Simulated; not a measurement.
The numbers below are computed, except where a source is named.
Zn+, 29 electrons, occupied as [Ar] 3d10 4s1 (the NIST ground configuration).

Code: a radial shooting solver on a logarithmic mesh with Libxc functionals. Model: Dirac Kohn-Sham, PBE, spin-unpolarised, spherical densities, point nucleus.

Energy parts (eV):
part                       energy
total                  -48864.051
kinetic                 49772.183
electron-nucleus      -117612.333
Hartree                 20918.025
exchange-correlation    -1941.926

Orbitals (lengths in bohr, moments of r in powers of bohr):
[
 {"orbital": "1s1/2", "occ.": "2", "eigenvalue (eV)": "-9532.888", "<r^4>": "0.00002983"},
 {"orbital": "2s1/2", "occ.": "2", "eigenvalue (eV)": "-1167.417", "<r^4>": "0.006323"},
 {"orbital": "2p1/2", "occ.": "2", "eigenvalue (eV)": "-1029.201", "<r^4>": "0.004511"},
 {"orbital": "2p3/2", "occ.": "4", "eigenvalue (eV)": "-1005.326", "<r^4>": "0.004779"},
 {"orbital": "3s1/2", "occ.": "2", "eigenvalue (eV)": "-138.8619", "<r^4>": "0.4703"},
 {"orbital": "3p1/2", "occ.": "2", "eigenvalue (eV)": "-95.1205", "<r^4>": "0.6179"},
 {"orbital": "3p3/2", "occ.": "4", "eigenvalue (eV)": "-92.0611", "<r^4>": "0.6575"},
 {"orbital": "3d3/2", "occ.": "4", "eigenvalue (eV)": "-19.9750", "<r^4>": "3.254"},
 {"orbital": "3d5/2", "occ.": "6", "eigenvalue (eV)": "-19.6159", "<r^4>": "3.385"},
 {"orbital": "4s1/2", "occ.": "1", "eigenvalue (eV)": "-13.9969", "<r^4>": "73.24"},
 {"orbital": "4p1/2", "occ.": "0", "eigenvalue (eV)": "-7.8600", "<r^4>": "223.7"},
 {"orbital": "4p3/2", "occ.": "0", "eigenvalue (eV)": "-7.7371", "<r^4>": "234.4"}
]

The highest occupied level is 4s1/2 at -13.997 eV. For comparison, the ionisation energy in NIST's Atomic Spectra Database is 17.964 eV (measured). In exact Kohn-Sham theory the highest level is minus the ionisation energy, but local and semilocal functionals leave it too shallow, through self-interaction and a potential that decays too fast; potentials with the right tail come closer. The density falls to 0.001 e/bohr^3 at r = 3.63 bohr.

Beside tabulated values, note that spin-unpolarised runs miss the spin-polarisation part of the exchange energy of open shells.

The run behind this took 0.14 s of wall time on one thread (processor not recorded).
